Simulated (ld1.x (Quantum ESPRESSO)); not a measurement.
Building the TM potential for magnesium (PBE, non-relativistic).

Mg, norm-conserving Troullier–Martins (Kleinman–Bylander form), made with ld1.x (Quantum ESPRESSO) 7.5 (PBE, non-relativistic). Core [He], reference 2s2 2p6 3s1.75 3p0.25. Waves: 2s (bound): rc 1.10 bohr; 2p (bound): rc 0.55 bohr; 3d channel at 0.2 Ry: rc 1.05 bohr. Local part: the d channel. Core correction: a·sin(br)/r model core inside 0.55 bohr.

Occupied shells without a wave of their own: 3p, 3s. They enter only through the test configuration that unscreens the potential, and ld1.x also counts them in the model core charge.

All-electron outer shells of the reference configuration (PBE, non-relativistic, ld1.x):

```tsv
shell	level (eV)	outermost node (bohr)	outermost maximum (bohr)
1s	-1257.74	–	0.09
2s	-80.10	0.18	0.55
2p	-47.20	–	0.48
3s	-4.96	0.90	2.53
3p	-1.54	0.96	3.41
```

Calculated quality:

| Property | Result |
| --- | --- |
| Cutoffs needed | over 300 Ry and over 300 Ry (the cutoffs (Ry, on a coarse ladder) from which the occupation-weighted sum of valence levels, in a spherical-Bessel basis at the reference potential, stays within 10 and 1 mRy of its value at 400 Ry) |
| Ghost test | no extra level below or beside the all-electron valence levels (s, p, d, f tested) (spherical-Bessel basis up to 400 Ry, 20 bohr box) |
| Largest excitation error | -1121 meV (all-electron minus pseudo) for 2s2 2p6 3s0 3p0, out of 7 test configurations |

ld1.x takes every shell without a wave as core, so the model core holds the 3p, 3s electrons as well and exchange and correlation see them twice. This cancels in the reference configuration, but the file is broken for other ones, and its errors say nothing about a proper core correction.

Generation and tests took about 1.9 s on one core of a shared server CPU.
